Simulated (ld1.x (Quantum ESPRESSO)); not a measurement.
# Before and after: TM potential for Ra (Z = 88)

ld1.x (Quantum ESPRESSO) 7.5 input, shortened:

```
&input
   title='Ra', zed=88., rel=1, dft='PZ', iswitch=3,
   config='[Rn] 6d0 7s1.75 7p0.25'
 /
 &inputp
   pseudotype=2, tm=.true., lloc=0,
   nlcc=.true., rcore=2.95
 /
3
7P  2  1   0.25   0.00  3.50  3.50  0.0
6D  3  2   0.00   0.00  4.20  4.20  0.0
7S  1  0   1.75   0.00  2.90  2.90  0.0
 &test
   configts(1)='6d0 7s1.75 7p0.25'
 /
```

All-electron outer shells of the reference configuration (LDA (PZ), scalar-relativistic, ld1.x):

| shell | level (eV) | outermost node (bohr) | outermost maximum (bohr) |
| --- | --- | --- | --- |
| 6s | -35.54 | 0.86 | 1.51 |
| 6p | -17.05 | 0.98 | 1.84 |
| 7s | -3.63 | 1.99 | 4.00 |
| 6d | -1.68 | 1.22 | 3.00 |
| 7p | -1.24 | 2.56 | 5.74 |

Change: functional revPBE.

Cutoffs: the cutoffs (Ry, on a coarse ladder) from which the occupation-weighted sum of valence levels, in a spherical-Bessel basis at the reference potential, stays within 10 and 1 mRy of its value at 400 Ry; they do not see the model core or the augmentation charge, which bear on the density cutoff. Errors are all-electron minus pseudo energies relative to the spin-unpolarised reference configuration.

Problem. What does the change do?

Solution. The potential gets neither clearly harder nor softer (12 Ry and 25 Ry → 12 Ry and 25 Ry); both files keep a bound ghost (p); the number of tests with a reliable result goes from 9 to 7; of the 7 tests that both files solve, the error grows in 7 and shrinks in 0 by more than 15 % and 0.3 meV (median size 1.9 → 4.6 meV).

```tsv
quantity	base	changed
cutoff, loose	12 Ry	12 Ry
cutoff, tight	25 Ry	25 Ry
bound ghosts	p	p
error for 6d0 7s2 7p0, meV [ΔE -0.60 → -0.56 eV]	0.0	-0.4
error for 6d0 7s1 7p0, meV [ΔE 5.05 → 4.81 eV]	+0.1	+1.6
error for 6d0 7s1.5 7p0, meV [ΔE 1.66 → 1.58 eV]	+0.4	+0.8
error for 6d0 7s1 7p1, meV [ΔE 1.85 → 1.74 eV]	-1.9	-4.9
error for 6d0 7s0 7p1, meV [ΔE 8.24 → 7.80 eV]	-33	-44
error for 6d0 7s0 7p2, meV [ΔE 4.48 → 4.12 eV]	-20	-38
error for 6d0.5 7s1.5 7p0, meV [ΔE 0.40 → 0.42 eV]	-2.6	-4.6
s: phases at 4.56 bohr within 0.05 rad from the reference energy up to (Ry; the scan ends near 5)	0.0	0.0
p: phases at 4.56 bohr within 0.05 rad from the reference energy up to (Ry; the scan ends near 5)	1.3	1.4
d: phases at 4.56 bohr within 0.05 rad from the reference energy up to (Ry; the scan ends near 5)	0.9	0.9
```

 A true bound ghost makes a file unfit for plane-wave use even where its test errors are small: the radial tests pick states by their node count and pass the ghost by.

Timing: of two timed runs behind this, the shorter needed 1.8 s of wall time and the longer 2.8 s, on one thread (processor not recorded).
